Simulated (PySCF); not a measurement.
**Atomic charges by several schemes**

Species: C2H11OPSi2.
Geometry (PBE0-D3(BJ)/def2-SVP, Å), atoms numbered from 1 in this order:
```xyz
17
C2H11OPSi2 angstrom
C      2.557   -1.163   -0.464
O      1.256   -0.671   -0.582
C      0.951    0.348    0.332
Si    -0.852    0.858   -0.001
Si    -2.051   -1.144   -0.186
P     -1.598    2.009    1.812
H      2.745   -1.589    0.542
H      2.686   -1.958   -1.212
H      3.313   -0.375   -0.649
H      1.044   -0.003    1.382
H      1.639    1.214    0.225
H     -0.936    1.661   -1.262
H     -1.701   -2.015    0.979
H     -3.526   -0.887   -0.154
H     -1.719   -1.858   -1.455
H     -0.975    3.239    1.432
H     -2.842    2.346    1.197
```

Density: PBE0/pcSseg-1 (PySCF); schemes: Mulliken, IAO, Hirshfeld and ESP-fitted. The structure is a single PBE0-D3(BJ)/def2-SVP conformer in the gas phase; no vibrational or solvent corrections.

Question: Tabulate the Mulliken, IAO, Hirshfeld and ESP-fitted charges.

Answer: In e:

| atom | environment | Mulliken | IAO | Hirshfeld | ESP-fitted |
| --- | --- | --- | --- | --- | --- |
| C1 | methoxy carbon | -0.033 | -0.191 | -0.037 | -0.271 |
| O2 | ether oxygen | -0.511 | -0.381 | -0.133 | -0.292 |
| C3 | sp3 carbon bound to oxygen | -0.218 | -0.308 | -0.088 | +0.184 |
| Si4 | SiH silicon | +0.221 | +0.450 | +0.215 | +0.193 |
| Si5 | SiH3 silicon | +0.259 | +0.279 | +0.200 | +0.251 |
| P6 | three-coordinate phosphorus | -0.215 | -0.110 | -0.024 | -0.375 |
| H7 | methyl hydrogen | +0.091 | +0.119 | +0.036 | +0.105 |
| H8 | methyl hydrogen | +0.125 | +0.155 | +0.051 | +0.155 |
| H9 | methyl hydrogen | +0.091 | +0.118 | +0.036 | +0.103 |
| H10 | methylene hydrogen | +0.134 | +0.122 | +0.029 | +0.020 |
| H11 | methylene hydrogen | +0.127 | +0.122 | +0.032 | +0.026 |
| H12 | Si–H hydrogen | -0.019 | -0.100 | -0.079 | -0.101 |
| H13 | Si–H hydrogen | -0.065 | -0.092 | -0.073 | -0.080 |
| H14 | Si–H hydrogen | -0.070 | -0.101 | -0.078 | -0.079 |
| H15 | Si–H hydrogen | -0.048 | -0.083 | -0.069 | -0.085 |
| H16 | P–H hydrogen | +0.064 | -0.001 | -0.010 | +0.117 |
| H17 | P–H hydrogen | +0.067 | +0.003 | -0.007 | +0.129 |

Mean size of the charges over all atoms: IAO 0.161 e, ESP-fitted 0.151 e, Mulliken 0.139 e, Hirshfeld 0.070 e. Each set sums to the total charge, 0, to within 0.001 e. The Hirshfeld scheme divides the density at each point in proportion to the densities of the neutral, spherically averaged free atoms. The Mulliken scheme counts on each atom the diagonal of the density matrix times the overlap matrix over that atom's basis functions.

Lowest charge. The schemes don't all agree: Mulliken O2 (-0.511); IAO O2 (-0.381); Hirshfeld O2 (-0.133); ESP-fitted P6 (-0.375).

Highest charge. The schemes don't all agree: Mulliken Si5 (+0.259); IAO Si4 (+0.450); Hirshfeld Si4 (+0.215); ESP-fitted Si5 (+0.251).

Question: Sum the charges by element, for elements with more than one atom.

Answer: 
```csv
element,atoms,Mulliken,IAO,Hirshfeld,ESP-fitted
C,2,-0.251,-0.500,-0.126,-0.086
Si,2,+0.480,+0.729,+0.415,+0.444
H,11,+0.497,+0.262,-0.132,+0.310
```

Question: How closely do the schemes follow one another over all atoms?

Answer: Correlation coefficient and root-mean-square difference: IAO with Hirshfeld 0.93, 0.120 e; Mulliken with IAO 0.90, 0.089 e; Mulliken with Hirshfeld 0.81, 0.120 e; Mulliken with ESP-fitted 0.70, 0.140 e; IAO with ESP-fitted 0.64, 0.162 e; Hirshfeld with ESP-fitted 0.62, 0.141 e.

These values come from a run that also computed NMR shieldings. Time: 22 s of wall time. Hardware: one thread, x86-64 server, no GPU, on a shared host.
